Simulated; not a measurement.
Input (HF/def2-QZVPP):
A basis named .json is the Basis Set Exchange file of that set.

Input:
```yaml
crystal:
  periodic: [false, false, false]
  atoms:
    - {symbol: Ta, position_ang: [0.10912941, -0.22170899, 0.09238721]}
    - {symbol: O, position_ang: [1.87134215, -0.33467951, -0.07790594]}
    - {symbol: O, position_ang: [-0.42859544, -0.72300836, 1.70691711]}
    - {symbol: Cl, position_ang: [-1.14755414, 1.44977994, -1.16331506]}
basis:
  gaussian:
    orbitals: def2-QZVPP.json
hamiltonian:
  xc: hf
total_charge: -1
magnetization: {spin_polarized: true, initial_magnetization: 1}
```

Output:

```
Functional definition: HF
integrals: 0.19 GiB planned
1453 factors; their error is unknown
mean field: 1.54 GiB planned
mean field evaluation 1: about -18111.9941 eV, gradient 4.3e1 eV
mean field evaluation 2: about -18105.2632 eV, gradient 6.6e1 eV
mean field evaluation 4: about -18120.6336 eV, gradient 1.5e0 eV
mean field evaluation 8: about -18120.7178 eV, gradient 2.4e-1 eV
mean field evaluation 16: about -18120.8559 eV, gradient 2.8e-3 eV
mean field -18120.85592334 eV, -665.9291724253 hartree, gradient 1.3e-5 eV, S^2 0.782877; 1 other end points of the search recorded, 0 dependent functions left out
reference -18120.85592334 eV, -665.9291724253 hartree; 24, 23 occupied and 241, 242 virtual orbitals, 1453 factors
Total energy: -18120.85592334 eV, -665.9291724253 hartree
```
